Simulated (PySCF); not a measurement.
C$_{4}$H$_{12}$NSi, charge +1, singlet, at a GFN2-xTB geometry (a state made from the parent by changing its charge); R2SCAN/STO-3G (PySCF).

Input for PySCF:
```python
from pyscf import gto, scf, dft

mol = gto.M(
    atom='''
C    -1.850540   -1.496948    0.539624
C    -1.366552   -0.605599   -0.595255
N    -0.096049    0.065395   -0.262686
Si   -0.101975    1.584728    0.440950
C     1.075539   -0.765668   -0.546331
C     2.387721   -0.150350   -0.105307
H    -2.020823   -0.913171    1.441143
H    -1.134701   -2.282188    0.764237
H    -2.786238   -1.968205    0.253283
H    -2.128444    0.144315   -0.818270
H    -1.205618   -1.199622   -1.496558
H    -1.426099    2.165918    0.549868
H     1.109451    2.230619    0.893606
H     0.937040   -1.728986   -0.048578
H     1.099680   -0.948156   -1.625389
H     3.198662   -0.830377   -0.354111
H     2.574548    0.789625   -0.621618
H     2.405524    0.007660    0.971497
''',
    basis='sto-3g',
    charge=1,
    spin=0,
    verbose=4,
)

mf = dft.RKS(mol)
mf.xc = 'r2scan'
mf.init_guess = 'atom'
mf.kernel()
mf.analyze()
```

Output, abridged:

```
PySCF version 2.14.0

[INPUT] verbose = 4
[INPUT] num. atoms = 18
[INPUT] num. electrons = 56
[INPUT] charge = 1
[INPUT] spin (= nelec alpha-beta = 2S) = 0
[INPUT] symmetry False subgroup None
[INPUT] Mole.unit = angstrom
[INPUT] Symbol           X                Y                Z      unit          X                Y                Z       unit  Magmom
[...]
nuclear repulsion = 313.873756308966
number of shells = 32
number of NR pGTOs = 138
number of NR cGTOs = 46
basis = sto-3g
ecp = {}

******** <class 'pyscf.dft.rks.RKS'> ********
method = RKS
initial guess = atom
damping factor = 0
level_shift factor = 0
DIIS = <class 'pyscf.scf.diis.CDIIS'>
diis_start_cycle = 1
diis_space = 8
diis_damp = 0
SCF conv_tol = 1e-09
SCF conv_tol_grad = None
SCF max_cycles = 50
direct_scf = True
direct_scf_tol = 1e-13
XC library pyscf.dft.libxc version 7.1.2
    S. Lehtola, C. Steigemann, M. J. T. Oliveira, and M. A. L. Marques,  SoftwareX 7, 1–5 (2018)
XC functionals = r2scan
    J. W. Furness, A. D. Kaplan, J. Ning, J. P. Perdew, and J. Sun,  J. Phys. Chem. Lett. 11, 8208–8215 (2020)
    J. W. Furness, A. D. Kaplan, J. Ning, J. P. Perdew, and J. Sun,  J. Phys. Chem. Lett. 11, 9248–9248 (2020)
    J. W. Furness, A. D. Kaplan, J. Ning, J. P. Perdew, and J. Sun,  J. Phys. Chem. Lett. 11, 8208–8215 (2020)
    J. W. Furness, A. D. Kaplan, J. Ning, J. P. Perdew, and J. Sun,  J. Phys. Chem. Lett. 11, 9248–9248 (2020)
radial grids:
    Treutler-Ahlrichs [JCP 102, 346 (1995); DOI:10.1063/1.469408] (M4) radial grids

becke partition: Becke, JCP 88, 2547 (1988); DOI:10.1063/1.454033
pruning grids: <function nwchem_prune>
grids dens level: 3
symmetrized grids: False
atomic radii adjust function: <function treutler_atomic_radii_adjust>
small_rho_cutoff = 0
Set gradient conv threshold to 3.16228e-05
Initial guess from superposition of atomic densities.
Spherically averaged atomic HF for {'H', 'N', 'C', 'Si'}

******** <class 'pyscf.scf.atom_hf.AtomSphAverageRHF'> ********
method = AtomSphAverageRHF
initial guess = minao
damping factor = 0
level_shift factor = 0
DIIS = <class 'pyscf.scf.diis.CDIIS'>
diis_start_cycle = 1
diis_space = 8
diis_damp = 0
SCF conv_tol = 1e-09
SCF conv_tol_grad = None
SCF max_cycles = 50
direct_scf = True
direct_scf_tol = 1e-13
atom = C
Set gradient conv threshold to 3.16228e-05
Initial guess from minao.
init E= -36.7517431777338
cycle= 1 E= -36.7619269638614  delta_E= -0.0102  |g|=    0  |ddm|= 0.0245
cycle= 2 E= -36.7619269638615  delta_E= -2.13e-14  |g|=    0  |ddm|= 1.91e-15
Extra cycle  E= -36.7619269638615  delta_E=    0  |g|=    0  |ddm|=    0
Atomic HF for atom  C  converged. SCF energy = -36.7619269638615

******** <class 'pyscf.scf.atom_hf.AtomSphAverageRHF'> ********
method = AtomSphAverageRHF
initial guess = minao
damping factor = 0
level_shift factor = 0
DIIS = <class 'pyscf.scf.diis.CDIIS'>
diis_start_cycle = 1
diis_space = 8
diis_damp = 0
SCF conv_tol = 1e-09
SCF conv_tol_grad = None
SCF max_cycles = 50
direct_scf = True
direct_scf_tol = 1e-13
atom = N
Set gradient conv threshold to 3.16228e-05
Initial guess from minao.
init E= -53.063778033402
cycle= 1 E= -53.0852289821519  delta_E= -0.0215  |g|=    0  |ddm|= 0.0262
cycle= 2 E= -53.0852289821519  delta_E= 7.11e-15  |g|=    0  |ddm|= 5.44e-16
Extra cycle  E= -53.0852289821519  delta_E= 7.11e-15  |g|=    0  |ddm|= 4.71e-16
Atomic HF for atom  N  converged. SCF energy = -53.0852289821519

******** <class 'pyscf.scf.atom_hf.AtomSphAverageRHF'> ********
method = AtomSphAverageRHF
initial guess = minao
damping factor = 0
level_shift factor = 0
DIIS = <class 'pyscf.scf.diis.CDIIS'>
diis_start_cycle = 1
diis_space = 8
diis_damp = 0
SCF conv_tol = 1e-09
SCF conv_tol_grad = None
SCF max_cycles = 50
direct_scf = True
direct_scf_tol = 1e-13
atom = Si
Set gradient conv threshold to 3.16228e-05
Initial guess from minao.
init E= -284.995762085455
cycle= 1 E= -285.156087816846  delta_E= -0.16  |g|=    0  |ddm|= 0.129
cycle= 2 E= -285.156209299748  delta_E= -0.000121  |g|=    0  |ddm|= 0.00991
cycle= 3 E= -285.156209360337  delta_E= -6.06e-08  |g|=    0  |ddm|= 0.000226
cycle= 4 E= -285.156209360337  delta_E= 5.68e-14  |g|=    0  |ddm|= 5.5e-08
Extra cycle  E= -285.156209360336  delta_E= 1.71e-13  |g|=    0  |ddm|= 5.13e-08
Atomic HF for atom  Si  converged. SCF energy = -285.156209360336

******** 1 electron system ********
Atomic HF for atom  H  converged. SCF energy = -0.466581849557275

tot grids = 207256
init E= -496.696130417532
[...]
cycle= 1 E= -497.53159748884  delta_E= -0.835  |g|= 0.436  |ddm|= 5.55
[...]
cycle= 2 E= -497.257529463125  delta_E= 0.274  |g|= 0.967  |ddm|= 2.24
[...]
cycle= 3 E= -497.593166508349  delta_E= -0.336  |g|= 0.258  |ddm|= 1.71
[...]
cycle= 4 E= -497.615359038861  delta_E= -0.0222  |g|= 0.019  |ddm|= 0.387
[...]
cycle= 5 E= -497.615459968071  delta_E= -0.000101  |g|= 0.00674  |ddm|= 0.0284
[...]
cycle= 6 E= -497.615472318559  delta_E= -1.24e-05  |g|= 0.00223  |ddm|= 0.00797
[...]
cycle= 7 E= -497.615474236866  delta_E= -1.92e-06  |g|= 0.000229  |ddm|= 0.00347
[...]
cycle= 8 E= -497.615474252541  delta_E= -1.57e-08  |g|= 6.93e-05  |ddm|= 0.000267
[...]
cycle= 9 E= -497.615474254326  delta_E= -1.78e-09  |g|= 1.64e-05  |ddm|= 0.000102
[...]
cycle= 10 E= -497.615474254421  delta_E= -9.45e-11  |g|= 9.27e-07  |ddm|= 2.51e-05
[...]
Extra cycle  E= -497.61547425442  delta_E= 1.14e-13  |g|= 9.27e-07  |ddm|= 3.12e-06
converged SCF energy = -497.61547425442
**** SCF Summaries ****
Total Energy =                        -497.615474254420405
Nuclear Repulsion Energy =             313.873756308965653
One-electron Energy =                -1294.195807087184903
Two-electron Energy =                  482.706576523798844
Two-electron Coulomb Energy =          536.269670338557034
DFT Exchange-Correlation Energy =      -53.563093814758176
HOMO-LUMO gap [eV] =                     4.634742379501109
**** MO energy ****
[...]
 ** Mulliken pop on meta-lowdin orthogonal AOs  **
 ** Mulliken pop  **
 ** Mulliken atomic charges  **
charge of    0C =     -0.14724
charge of    1C =     -0.00575
charge of    2N =     -0.13848
charge of    3Si =      0.75305
charge of    4C =     -0.00437
charge of    5C =     -0.15442
charge of    6H =      0.05791
charge of    7H =      0.06640
charge of    8H =      0.08355
charge of    9H =      0.06994
charge of   10H =      0.08067
charge of   11H =     -0.02273
charge of   12H =     -0.01179
charge of   13H =      0.08163
charge of   14H =      0.08218
charge of   15H =      0.08809
charge of   16H =      0.06051
charge of   17H =      0.06087

WARN: System has nonzero charge 1; the dipole moment is origin-dependent.
Location of origin: [0. 0. 0.]

Dipole moment(X, Y, Z, Debye): -0.22017,  2.95997,  0.46887
```
